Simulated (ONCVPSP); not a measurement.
## An odd input for ONCVPSP 4.0.1 (uranium (U))

Command:

```bash
oncvpsp.x < U.dat > U.out
```

Input:

```
# ATOM AND REFERENCE CONFIGURATION
# atsym  z   nc   nv     iexc    psfile
  U 92.00   13    5        3      upf
#
#   n    l    f
    1    0    2.00
    2    0    2.00
    2    1    6.00
    3    0    2.00
    3    1    6.00
    3    2   10.00
    4    0    2.00
    4    1    6.00
    4    2   10.00
    4    3   14.00
    5    0    2.00
    5    1    6.00
    5    2   10.00
    5    3    3.00
    6    0    2.00
    6    1    6.00
    6    2    1.00
    7    0    2.00
#
# PSEUDOPOTENTIAL AND OPTIMIZATION
# lmax
    3
#
#   l,   rc,      ep,       ncon, nbas, qcut
    0    2.20    0.00    4    7    5.60
    1    2.65    0.00    4    8    6.30
    2    4.00    0.00    4    9    3.20
    3    1.45    0.00    4    5   14.00
#
# LOCAL POTENTIAL
# lloc, lpopt,  rc(5),   dvloc0
    4    5    1.05    0.00
#
# VANDERBILT-KLEINMAN-BYLANDER PROJECTORs
# l, nproj, debl
    0    2    1.50
    1    2    0.50
    2    2    2.80
    3    2    4.00
#
# MODEL CORE CHARGE
# icmod, fcfact, rcfact
    0    0.00    0.00
#
# LOG DERIVATIVE ANALYSIS
# epsh1, epsh2, depsh
   -3.00    5.00    0.02
#
# OUTPUT GRID
# rlmax, drl
    6.00    0.01
#
# TEST CONFIGURATIONS
# ncnf
    4
# nvcnf
#   n    l    f
    5
    5    3    3.00
    6    0    2.00
    6    1    6.00
    6    2    1.00
    7    0    1.00
#
    5
    5    3    3.00
    6    0    2.00
    6    1    6.00
    6    2    1.00
    7    0    0.00
#
    5
    5    3    3.00
    6    0    2.00
    6    1    6.00
    6    2    0.00
    7    0    0.00
#
    5
    5    3    4.00
    6    0    2.00
    6    1    6.00
    6    2    0.00
    7    0    2.00
#
```

This is an input that runs to its end, with one change: nbas of l = 3 set to 5. The unchanged file is no sound one. Note: ghosts flagged at negative energy: s at -374.6 eV, p at -128.9 eV, d at -375.6 eV; no localised positive-energy state flagged. A true bound ghost makes a file unfit for plane-wave use.

Q: How does the run end?

A: The program refuses the input: "test_data: must have ncon+3 <= nbas <= ncon+5, l= 3".

```
ONCVPSP  (Optimized Norm-Conservinng Vanderbilt PSeudopotential)
scalar-relativistic version 4.0.1

test_data: must have ncon+3 <= nbas <= ncon+5, l=   3
 for nproj=2
ERROR: test_data found   1 ERROR; stopping
```
